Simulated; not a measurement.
Consider the formal exchange of groups at the Si–C bond: `CC1([SiH3])BC1` + `F[SiH2]F` → `F[SiH](F)[SiH3]` + `CC1BC1`.

Program: an electronic-structure code. Geometries: PBE0-D4/def2-TZVP. ΔE: electronic, gas phase. CBS: MP2 limit from def2 TZ/QZ plus the TZ coupled-cluster correction, frozen cores. This one scheme is used for every species.

| species | CCSD(T)/CBS(def2) energy (Eh) |
| --- | --- |
| `CC1([SiH3])BC1` | -433.38817 |
| `F[SiH2]F` | -489.99391 |
| `F[SiH](F)[SiH3]` | -780.26920 |
| `CC1BC1` | -143.10234 |

Work out ΔE.

ΔE = (-780.26920) + (-143.10234) − (-433.38817) − (-489.99391) = 0.01054 Eh = +27.7 kJ/mol.

Largest T1 diagnostic among the species: 0.013.

In def2-TZVPP, CCSD(T) changes the Hartree–Fock value by +7.0 kJ/mol (the triples alone add +2.1 kJ/mol) and MP2 changes it by +18.3 kJ/mol. The D4 term adds +6.9 kJ/mol with B3LYP and +3.8 kJ/mol with PBE0; it sums over pairs of atoms, weighted by their polarisabilities, and B3LYP, whose exchange is more repulsive, gets the larger term.

B3LYP here is the variant with VWN-RPA as its local correlation; programs differ in this.

Wall times of runs on species here (5 to 14 atoms): PBE0-D4/def2-TZVPP single point (4 runs), 0.6 to 6.5 s each; CCSD(T)/def2-TZVPP single point (4 runs), 1.7 s to 4 min each. They ran on 2 to 4 threads of Arm Neoverse N1 or Arm Neoverse V2 (where recorded). Some hosts were shared, so the times are rough. The program was a development build.
